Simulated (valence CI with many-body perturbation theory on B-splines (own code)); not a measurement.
E1 line list for Lr LXX

Level of theory: configuration interaction combined with many-body perturbation theory (CI+MBPT): six valence electrons over a frozen Dirac-Fock core [Ar] 3d10, radial functions for each j: 9 s, 9 p, 8 d, 6 f, 3 g, 1 h, with the one-electron correlation potential Σ1, the two-electron term Σ2, the three-electron term Σ3, Breit, model QED; selected CI, second order for the rest, scaled by the run's own slope (own B-spline code, finite nucleus).

No measured spectrum was set against this ion. As an estimate, large intervals hold to a few tenths of a per cent, small ones and those within an open d or f shell to about a per cent. Among the levels kept, up to 680 cm⁻¹ of a level comes from second order outside the variational space, and about a tenth of that is noise between levels of different J, which matters for small intervals.

Lines 101 to 150 of 169 in falling wavelength, among levels below 873.06 eV, chosen from the strongest by gf and those to the six lowest levels. Wavelengths and rates use the calculated energies. Electric multipoles are in the length gauge with retardation, E1 and E2 with the static RPA response of the core. Weak lines are less certain than strong ones. Lines between different terms over intervals too small for the method are left out, as are lines whose strength nearly cancels. The highest levels of a list are the least certain.

Levels are named by their leading jj configuration (3d3/2^4 stands for four electrons in 3d with j = 3/2), which in mixed levels can hold well under half, so a name can repeat and another be missing. Letters in brackets count levels of one name in rising energy.

| λ vac (nm) | Upper | Lower | A (s⁻¹) | S (a.u.) with core polarisation | S without |
| --- | --- | --- | --- | --- | --- |
| 4.054 | (4s^2 4p1/2 4p3/2^3) J=1 | (4s^2 4p1/2^2 4p3/2 4d3/2) J=0 | 2.43e+06 | 2.40e-07 | 2.47e-07 |
| 3.996 | (4s^2 4p1/2 4p3/2^3) J=2 | (4s^2 4p1/2^2 4p3/2 4d3/2) J=3 | 8.50e+06 | 1.34e-06 | 1.41e-06 |
| 3.992 | (4s^2 4p1/2 4p3/2^3) J=2 | (4s^2 4p1/2^2 4p3/2 4d3/2) J=1 | 1.06e+07 | 1.67e-06 | 1.61e-06 |
| 3.990 | (4s^2 4p1/2 4p3/2^3) J=1 | (4s^2 4p1/2^2 4p3/2 4d3/2) J=2 | 8.78e+05 | 8.26e-08 | 8.06e-08 |
| 3.951 | (4s^2 4p1/2^2 4p3/2 4f5/2) J=4 | (4s^2 4p1/2^2 4p3/2 4d5/2) J=4 | 4.69e+09 | 1.29e-03 | 1.32e-03 |
| 3.923 | (4s^2 4p1/2^2 4p3/2 4f7/2) J=3 | (4s^2 4p1/2^2 4p3/2 4d5/2) J=3 | 8.84e+10 | 1.84e-02 | 1.91e-02 |
| 3.911 | (4s^2 4p1/2 4p3/2^3) J=2 | (4s^2 4p1/2^2 4p3/2 4d3/2) J=2 | 3.32e+07 | 4.91e-06 | 4.94e-06 |
| 3.903 | (4s^2 4p1/2^2 4p3/2 4f7/2) J=4 | (4s^2 4p1/2^2 4p3/2 4d5/2) J=3 | 2.13e+11 | 5.63e-02 | 5.83e-02 |
| 3.853 | (4s^2 4p1/2^2 4p3/2 4f7/2) J=2 | (4s^2 4p1/2^2 4p3/2 4d5/2) J=1 | 3.21e+11 | 4.54e-02 | 4.70e-02 |
| 3.839 | (4s^2 4p1/2 4p3/2^2 4d3/2) J=1 [b] | (4s^2 4p1/2^2 4d3/2^2) J=0 | 6.17e+07 | 5.17e-06 | 5.24e-06 |
| 3.777 | (4s^2 4p1/2^2 4p3/2 4f7/2) J=2 | (4s^2 4p1/2^2 4p3/2 4d5/2) J=3 | 7.24e+07 | 9.62e-06 | 9.89e-06 |
| 3.738 | (4s^2 4p1/2^2 4p3/2 4f7/2) J=3 | (4s^2 4p1/2^2 4p3/2 4d5/2) J=2 | 4.99e+11 | 9.01e-02 | 9.33e-02 |
| 3.732 | (4s^2 4p1/2 4p3/2^2 4d3/2) J=3 [b] | (4s^2 4p1/2^2 4d3/2^2) J=2 | 1.57e+08 | 2.82e-05 | 2.89e-05 |
| 3.699 | (4s^2 4p1/2 4p3/2^2 4d3/2) J=2 [c] | (4s^2 4p1/2^2 4d3/2^2) J=2 | 1.19e+08 | 1.48e-05 | 1.52e-05 |
| 3.657 | (4s^2 4p1/2^2 4p3/2 4f7/2) J=5 | (4s^2 4p1/2^2 4p3/2 4d5/2) J=4 | 6.70e+11 | 1.78e-01 | 1.84e-01 |
| 3.653 | (4s^2 4p1/2^2 4p3/2 4f7/2) J=3 | (4s^2 4p1/2^2 4p3/2 4d5/2) J=4 | 3.67e+09 | 6.17e-04 | 6.41e-04 |
| 3.636 | (4s^2 4p1/2^2 4p3/2 4f7/2) J=4 | (4s^2 4p1/2^2 4p3/2 4d5/2) J=4 | 1.66e+11 | 3.54e-02 | 3.67e-02 |
| 3.605 | (4s^2 4p1/2^2 4p3/2 4f7/2) J=2 | (4s^2 4p1/2^2 4p3/2 4d5/2) J=2 | 2.65e+11 | 3.06e-02 | 3.18e-02 |
| 3.282 | (4s^2 4p1/2^2 4d5/2^2) J=2 | (4s^2 4p1/2^2 4p3/2 4d5/2) J=1 | 9.00e+11 | 7.85e-02 | 8.15e-02 |
| 3.269 | (4s^2 4p1/2^2 4d3/2 4d5/2) J=3 | (4s^2 4p1/2^2 4p3/2 4d3/2) J=3 | 2.95e+11 | 3.56e-02 | 3.70e-02 |
| 3.254 | (4s^2 4p1/2^2 4d5/2^2) J=4 | (4s^2 4p1/2^2 4p3/2 4d5/2) J=3 | 2.41e+12 | 3.68e-01 | 3.83e-01 |
| 3.242 | (4s^2 4p1/2^2 4d3/2 4d5/2) J=4 | (4s^2 4p1/2^2 4p3/2 4d3/2) J=3 | 3.33e+11 | 5.04e-02 | 5.24e-02 |
| 3.234 | (4s^2 4p1/2^2 4p3/2 4d5/2) J=2 | (4s^2 4p1/2^2 4p3/2^2) J=2 | 8.44e+11 | 7.04e-02 | 7.32e-02 |
| 3.226 | (4s^2 4p1/2^2 4d5/2^2) J=2 | (4s^2 4p1/2^2 4p3/2 4d5/2) J=3 | 3.26e+11 | 2.70e-02 | 2.81e-02 |
| 3.212 | (4s^2 4p1/2^2 4d3/2 4d5/2) J=3 | (4s^2 4p1/2^2 4p3/2 4d3/2) J=2 | 5.43e+11 | 6.22e-02 | 6.46e-02 |
| 3.212 | (4s^2 4p1/2^2 4d3/2 4d5/2) J=2 | (4s^2 4p1/2^2 4p3/2 4d3/2) J=3 | 2.77e+10 | 2.27e-03 | 2.36e-03 |
| 3.209 | (4s^2 4p1/2^2 4d3/2 4d5/2) J=2 | (4s^2 4p1/2^2 4p3/2 4d3/2) J=1 | 4.77e+11 | 3.89e-02 | 4.05e-02 |
| 3.172 | (4s^2 4p1/2^2 4d3/2 4d5/2) J=1 | (4s^2 4p1/2^2 4p3/2 4d3/2) J=1 | 6.25e+11 | 2.95e-02 | 3.07e-02 |
| 3.170 | (4s^2 4p1/2^2 4d5/2^2) J=0 | (4s^2 4p1/2^2 4p3/2 4d5/2) J=1 | 2.75e+12 | 4.33e-02 | 4.50e-02 |
| 3.168 | (4s^2 4p1/2^2 4p3/2 4d5/2) J=1 | (4s^2 4p1/2^2 4p3/2^2) J=0 | 1.35e+12 | 6.36e-02 | 6.61e-02 |
| 3.160 | (4s^2 4p1/2^2 4d3/2 4d5/2) J=1 | (4s^2 4p1/2^2 4p3/2 4d3/2) J=0 | 6.65e+11 | 3.11e-02 | 3.23e-02 |
| 3.157 | (4s^2 4p1/2^2 4d3/2 4d5/2) J=2 | (4s^2 4p1/2^2 4p3/2 4d3/2) J=2 | 6.35e+11 | 4.93e-02 | 5.12e-02 |
| 3.121 | (4s^2 4p1/2^2 4d3/2 4d5/2) J=1 | (4s^2 4p1/2^2 4p3/2 4d3/2) J=2 | 8.21e+10 | 3.69e-03 | 3.84e-03 |
| 3.107 | (4s^2 4p1/2^2 4p3/2 4d5/2) J=3 | (4s^2 4p1/2^2 4p3/2^2) J=2 | 2.40e+12 | 2.49e-01 | 2.59e-01 |
| 3.100 | (4s^2 4p1/2^2 4d5/2^2) J=2 | (4s^2 4p1/2^2 4p3/2 4d5/2) J=2 | 1.54e+12 | 1.13e-01 | 1.18e-01 |
| 3.066 | (4s^2 4p1/2^2 4d5/2^2) J=4 | (4s^2 4p1/2^2 4p3/2 4d5/2) J=4 | 5.70e+11 | 7.30e-02 | 7.59e-02 |
| 3.057 | (4s^2 4p1/2^2 4p3/2 4d5/2) J=1 | (4s^2 4p1/2^2 4p3/2^2) J=2 | 1.62e+11 | 6.86e-03 | 7.13e-03 |
| 3.050 | (4s^2 4p1/2^2 4p3/2 4f5/2) J=3 | (4s^2 4p1/2^2 4p3/2 4d3/2) J=3 | 7.28e+10 | 7.13e-03 | 7.41e-03 |
| 3.009 | (4s^2 4p1/2^2 4p3/2 4f5/2) J=2 | (4s^2 4p1/2^2 4p3/2 4d3/2) J=3 | 5.04e+10 | 3.39e-03 | 3.53e-03 |
| 3.007 | (4s^2 4p1/2^2 4p3/2 4f5/2) J=2 | (4s^2 4p1/2^2 4p3/2 4d3/2) J=1 | 1.04e+12 | 6.96e-02 | 7.23e-02 |
| 3.000 | (4s^2 4p1/2^2 4p3/2 4f5/2) J=3 | (4s^2 4p1/2^2 4p3/2 4d3/2) J=2 | 1.45e+12 | 1.35e-01 | 1.41e-01 |
| 2.989 | (4s^2 4p1/2^2 4p3/2 4f5/2) J=1 | (4s^2 4p1/2^2 4p3/2 4d3/2) J=1 | 4.83e+11 | 1.91e-02 | 1.98e-02 |
| 2.978 | (4s^2 4p1/2^2 4p3/2 4f5/2) J=1 | (4s^2 4p1/2^2 4p3/2 4d3/2) J=0 | 5.55e+11 | 2.17e-02 | 2.25e-02 |
| 2.961 | (4s^2 4p1/2^2 4p3/2 4f5/2) J=2 | (4s^2 4p1/2^2 4p3/2 4d3/2) J=2 | 1.84e+11 | 1.18e-02 | 1.22e-02 |
| 2.949 | (4s^2 4p1/2^2 4p3/2 4f5/2) J=4 | (4s^2 4p1/2^2 4p3/2 4d3/2) J=3 | 2.31e+12 | 2.63e-01 | 2.73e-01 |
| 2.943 | (4s^2 4p1/2^2 4p3/2 4f5/2) J=1 | (4s^2 4p1/2^2 4p3/2 4d3/2) J=2 | 6.20e+10 | 2.34e-03 | 2.43e-03 |
| 2.780 | (4s^2 4p1/2^2 4p3/2 4f7/2) J=3 | (4s^2 4p1/2^2 4p3/2 4d3/2) J=3 | 4.36e+09 | 3.24e-04 | 3.37e-04 |
| 2.770 | (4s^2 4p1/2^2 4p3/2 4f7/2) J=4 | (4s^2 4p1/2^2 4p3/2 4d3/2) J=3 | 2.39e+11 | 2.26e-02 | 2.35e-02 |
| 2.738 | (4s^2 4p1/2^2 4p3/2 4f7/2) J=3 | (4s^2 4p1/2^2 4p3/2 4d3/2) J=2 | 8.23e+09 | 5.83e-04 | 6.07e-04 |
| 2.705 | (4s^2 4p1/2^2 4p3/2 4f7/2) J=2 | (4s^2 4p1/2^2 4p3/2 4d3/2) J=3 | 5.31e+09 | 2.59e-04 | 2.71e-04 |

The run behind this took 12 min (wall time) on one thread of Intel Xeon at 2.3 GHz. The host was shared with other jobs, which can slow a run.
